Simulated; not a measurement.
Born–Oppenheimer molecular dynamics of BCl₃H₄Si (9 atoms, charge 0, multiplicity 1). It starts at the highest image of a converged band. Of that band: Neighbouring images differ by up to 1.5 eV, so the band resolves the path poorly. A vibrational analysis at the climbing image gives one clearly imaginary mode, 680i cm⁻¹: a first-order saddle point.

All numbers below come from an electronic-structure code, RKS PBE0-D4/def2-SVP.

```yaml
ensemble: NVE (velocity Verlet)
time_step: 0.5 fs
steps_asked: 200
starting_velocities_drawn_for: 300 K
seed: 10458
```

First frame:

```xyz
9
Properties=species:S:1:pos:R:3
B -0.500 -0.788 0.383
Si 0.439 1.079 -0.056
Cl -2.256 -0.567 0.400
Cl 0.323 -1.545 1.754
H 0.211 -0.660 -0.879
Cl -0.043 -2.050 -1.398
H -0.136 1.772 -1.245
H 0.038 1.768 1.204
H 1.923 0.990 -0.163
```

(1) How far do the bonds stretch over the last three quarters of this one trajectory? (Pairs bonded in most of those frames.)

Results:

(1) 
| bond | mean (Å) | spread (Å) | shortest | longest |
| --- | --- | --- | --- | --- |
| B1–Cl3 | 1.760 | 0.059 | 1.66 | 1.84 |
| B1–Cl4 | 1.758 | 0.055 | 1.67 | 1.84 |
| B1–Cl6 | 1.778 | 0.092 | 1.64 | 1.93 |
| Si2–H5 | 1.489 | 0.059 | 1.39 | 1.59 |
| Si2–H7 | 1.501 | 0.044 | 1.43 | 1.57 |
| Si2–H8 | 1.492 | 0.012 | 1.47 | 1.51 |
| Si2–H9 | 1.500 | 0.035 | 1.44 | 1.55 |

Mean temperature of the second half: 1783 K. The conserved energy stayed within 0.11 meV per atom of its start (net change 0.04 meV per atom), so the integration is sound. The system heated up, since it started high on the potential surface and ran downhill. A run of 0.1 ps of so small a system gives no equilibrium averages. The orbitals stay closed-shell, which can raise the energy where a bond breaks towards radicals; this wasn't checked here.

The run took 8.1 min on 2 threads of Arm Neoverse V2, on a shared host, peak memory 0.24 GiB.
